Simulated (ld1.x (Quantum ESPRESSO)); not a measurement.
**Debugging a pseudopotential input (Np (Z = 93), ld1.x (Quantum ESPRESSO) 7.5)**

Command:

```bash
ld1.x < Np.in > Np.out
```

Input:

```
&input
   title='Np', zed=93., rel=2, dft='LDA+U', iswitch=3,
   config='[Rn] 5f3 6d2 7s2 7p0', rel_dist='average',
   nld=7, rlderiv=2.95, eminld=-6.0, emaxld=5.0, deld=0.02
 /
 &inputp
   pseudotype=2, tm=.false., lloc=2,
   nlcc=.false.,
   file_pseudopw='Np.UPF', file_wfcaegen='ae.wfc', file_wfcncgen='nc.wfc', file_beta='beta', file_chi='chi'
 /
4
6S  1  0   2.00   0.00  2.15  2.15  0.0
6P  2  1   6.00   0.00  2.45  2.45  0.0
5F  4  3   3.00   0.00  1.40  1.40  0.0
6D  3  2   2.00   0.00  2.70  2.70  0.0
 &test
   configts(1)='5f3 6s2 6p6 6d2 7s2 7p0'
 /
```

Output:

```
Program LD1 v.7.5

 %%%%%%%%%%%%%%%%%%%%%%%%%%%%%%%%%%%%%%%%%%%%%%%%%%%%%%%%%%%%%%%%%%%%%%%%%%%%%%
     Error in routine set_dft_from_name (1):
     LDA+U: unrecognized dft
 %%%%%%%%%%%%%%%%%%%%%%%%%%%%%%%%%%%%%%%%%%%%%%%%%%%%%%%%%%%%%%%%%%%%%%%%%%%%%%

     stopping ...
```

This input was made by a single change from one that runs to its end. What was changed?

The change: functional typed as LDA+U. The program refuses the input: "set_dft_from_name: LDA+U: unrecognized dft".
